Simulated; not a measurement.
Reaction (substitution at a C–B bond): `C#CCBCC` + `NCN` → `CCNCN` + `BCC#C`

Isolated molecules relaxed with PBE0-D4/def2-TZVP; ΔE leaves out vibrations. CCSD(T)/CBS is the MP2 limit (def2-TZVPP, def2-QZVPP) plus CCSD(T) − MP2 in def2-TZVPP, frozen cores. One conformer a species, not always the lowest.

| species | CCSD(T)/def2-TZVPP energy (Eh) |
| --- | --- |
| `C#CCBCC` | -220.29455 |
| `NCN` | -150.97447 |
| `CCNCN` | -229.44518 |
| `BCC#C` | -141.79698 |

(1) Work out ΔE.

Largest T1 diagnostic among the species: 0.012.

Results:

(1) ΔE = (-229.44518) + (-141.79698) − (-220.29455) − (-150.97447) = 0.02686 Eh = +0.73 eV. CCSD(T)/CBS gives +0.74 eV.

In def2-TZVPP, CCSD(T) changes the Hartree–Fock value by +0.18 eV (the triples alone add +0.03 eV) and MP2 changes it by +0.22 eV.

Wall-clock times of runs on species here: CCSD(T)/def2-TZVPP single point (4 runs), 21 s to 20 min each. They ran on 2 to 4 threads of various Arm Neoverse and Intel Xeon processors. Shared hosts; development build.
